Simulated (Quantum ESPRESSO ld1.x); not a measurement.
The numbers below are computed, except where a source is named.
Pu LXXIV, 21 electrons, occupied as [Ar] 3d3.

Level of theory: Dirac Kohn-Sham, relativistic LDA (MacDonald-Vosko exchange, VWN5 correlation), spin-unpolarised, spherical densities, point nucleus; open shells fill j = l - 1/2 first (ld1.x of Quantum ESPRESSO 7.5).

Energy parts (hartree):
part                     energy
total                 -23485.57
kinetic                30262.45
electron-nucleus      -56075.04
Hartree                 2519.05
exchange-correlation    -192.03

Orbitals (lengths in bohr, moments of r in powers of bohr; <r^-3> diverges for s and p1/2):
| orbital | occ. | eigenvalue (hartree) | <1/r> | <r^-3> | <r> | small-component weight |
|---|---|---|---|---|---|---|
| 1s1/2 | 2 | -4671.0858 | 127.3 | - | 0.01327 | 1.33e-01 |
| 2s1/2 | 2 | -1052.9193 | 32.51 | - | 0.05458 | 3.19e-02 |
| 2p1/2 | 2 | -1025.2815 | 32.30 | - | 0.04409 | 3.19e-02 |
| 2p3/2 | 4 | -869.2669 | 23.44 | 38340 | 0.05435 | 2.69e-02 |
| 3s1/2 | 2 | -404.8694 | 12.44 | - | 0.1365 | 1.21e-02 |
| 3p1/2 | 2 | -394.0130 | 12.32 | - | 0.1274 | 1.20e-02 |
| 3p3/2 | 4 | -353.3920 | 9.910 | 10920 | 0.1434 | 1.06e-02 |
| 3d3/2 | 3 | -338.9977 | 9.774 | 1988 | 0.1222 | 1.04e-02 |
| 3d5/2 | 0 | -330.3703 | 9.297 | 1517 | 0.1269 | 1.00e-02 |

The highest occupied level is 3d3/2 at -9224.6 eV. Summed over all electrons, <r^2> = 0.2554 bohr^2, which gives a Langevin (diamagnetic) susceptibility term of -0.202 x 10^-6 cm^3/mol. For comparison, the ionisation energy in NIST's Atomic Spectra Database is 9310 eV (theoretical). In exact Kohn-Sham theory the highest level is minus the ionisation energy; the functional's error, spin-orbit coupling or QED terms that a run lacks, the filling of open shells and the uncertainty of a tabulated value can all part the two.

Beside tabulated values, note that spin-unpolarised runs miss the spin-polarisation part of the exchange energy of open shells.

The calculation behind this took 0.88 s of wall time on one thread (processor not recorded).
